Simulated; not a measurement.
Compare A (`N=C([SiH3])CN`) with its isomer B (`C[SiH](N)C=N`).

Program: an electronic-structure code. Geometries: PBE0-D4/def2-TZVP. ΔE: electronic, gas phase. CBS: MP2 limit from def2 TZ/QZ plus the TZ coupled-cluster correction, frozen cores. DFT in def2-TZVPP. B3LYP here is the variant with VWN-RPA as its local correlation; programs differ in this. One conformer a species, not always the lowest.

Problem. Which is lower in electronic energy at CCSD(T)/CBS, and by how much? (An estimate is asked.)

Solution. The program gave: B, by 151.7 kJ/mol.

Problem. Give E(B) − E(A) in kJ/mol with r2SCAN-D4, PBE0-D4, B3LYP-D4, HF/def2-TZVPP, MP2/def2-TZVPP, PBE-D4, LDA (SPW92). (Estimate.)

Solution. The calculation gave: r2SCAN-D4 -151.4, PBE0-D4 -143.9, B3LYP-D4 -147.9, HF/def2-TZVPP -148.6, MP2/def2-TZVPP -153.1, PBE-D4 -140.3, LDA (SPW92) -132.3. None reverses the order clearly.

Problem. Does the order hold for the free energy at 298.15 K (harmonic terms from PBE0-D4)? (Estimate.)

Solution. The calculation gave: Yes: G(B) − G(A) = -149.6 kJ/mol, for one conformer each. Modes under 60 cm⁻¹, often nearly free rotors, make the harmonic entropy too high.

Largest T1 diagnostic: 0.012.

From BLYP to BHLYP (50 % exact exchange), in def2-TZVPP and without D4, E(B) − E(A) moves by −5.6 kJ/mol. Leaving LDA and LC-ωPBE aside and taking each functional with its dispersion term where it has one, the values, not all of them listed here, spread over 15.4 kJ/mol, from B97M-V to revPBE-D4. LDA lies +7.6 kJ/mol from PBE without D4.

Wall-clock times of runs on species here (13 atoms): revPBE-D4/def2-TZVPP single point (2 runs), 1.6 to 2 s each; PBE-D4/def2-TZVPP single point (2 runs), 2.5 to 2.7 s each; B97M-V/def2-TZVPP single point (2 runs), 6 to 8.5 s each; CCSD(T)/def2-TZVPP single point (2 runs), 1.7 to 3.3 min each. They ran on 4 threads of Arm Neoverse V2 or Intel Xeon Platinum 8488C. The hosts were shared with other jobs. The program was a development build.
